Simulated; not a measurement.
Two isomers of C3H10SSi: A = `CCC[SiH2]S`, B = `CC(C)([SiH3])S`.

Computed with an electronic-structure code on PBE0-D4/def2-TZVP structures; ΔE is electronic, products minus reactants. CCSD(T)/CBS adds triple-zeta CCSD(T) − MP2 to the extrapolated MP2 energy (def2 sets, frozen cores). DFT in def2-TZVPP. B3LYP here is the variant with VWN-RPA as its local correlation; programs differ in this. Each species was taken in one conformer, which may not be the lowest.

(1) Which is lower in electronic energy at CCSD(T)/CBS, and by how much? (An estimate is asked.)

(2) Give E(B) − E(A) in kcal/mol with B2PLYP, PBE-D4, CCSD/def2-TZVPP, PBE0-D4, B3LYP, MP2/def2-TZVPP, B3LYP-D4. (An estimate is asked.)

Largest T1 diagnostic: 0.010.

## Answers

(1) The calculation gave: A, by 25.9 kcal/mol.

(2) The program gave: B2PLYP 27.2, PBE-D4 26.1, CCSD/def2-TZVPP 26.5, PBE0-D4 27.0, B3LYP 28.5, MP2/def2-TZVPP 25.0, B3LYP-D4 26.3. None reverses the order clearly.

The D4 term adds −2.3 kcal/mol with B3LYP and −1.1 kcal/mol with PBE0; it sums over pairs of atoms, weighted by their polarisabilities, and B3LYP, whose exchange is more repulsive, gets the larger term. In def2-TZVPP, CCSD(T) changes the Hartree–Fock value by −4.5 kcal/mol (the triples alone add −0.9 kcal/mol) and MP2 changes it by −5.0 kcal/mol.

Wall times of runs on species here (15 atoms): PBE0-D4/def2-TZVPP single point (2 runs), 2 to 4.2 s each; PBE-D4/def2-TZVPP single point (2 runs), 2.6 to 4.4 s each; CCSD(T)/def2-TZVPP single point (2 runs), 4.2 to 5.5 s each; PBE0-D4/def2-TZVP relaxation (2 runs), 12 to 15 s each. They ran on one NVIDIA H100 GPU, with 2 threads of AMD EPYC 7R13. The hosts and some GPUs were shared, and the program was a development build.
